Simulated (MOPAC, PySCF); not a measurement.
Constitutional and geometric isomers with formula H6N2Si2. Gas-phase values, no solvent. One relaxed conformer stands for each flexible species; it need not be the lowest. Strings in code marks are SMILES.

Quantity: vertical ionisation energy (energy after one electron is removed minus that of the parent at the parent's geometry), in eV.

Level 1: PBE/6-31G* // PBE-D3(BJ)/def2-TZVP (PySCF)
Level 2: minus the HOMO energy of HF/6-31G* // PBE-D3(BJ)/def2-TZVP (PySCF)
Level 3: minus the HOMO energy of PBE-D3(BJ)/def2-TZVP (PySCF)
Level 4: minus the HOMO energy of PM3 // PBE-D3(BJ)/def2-TZVP (MOPAC)

```
species                 level 2  level 3  level 4
----------------------  -------  -------  -------
`N/[SiH]=N/[SiH3]`         9.77     5.79     7.83
`[H]/N=[Si](/N)[SiH3]`     9.23     5.56     8.44
```

Q: What does level 1 give for each?

A: 
- `N/[SiH]=N/[SiH3]`: 8.59
- `[H]/N=[Si](/N)[SiH3]`: 8.43
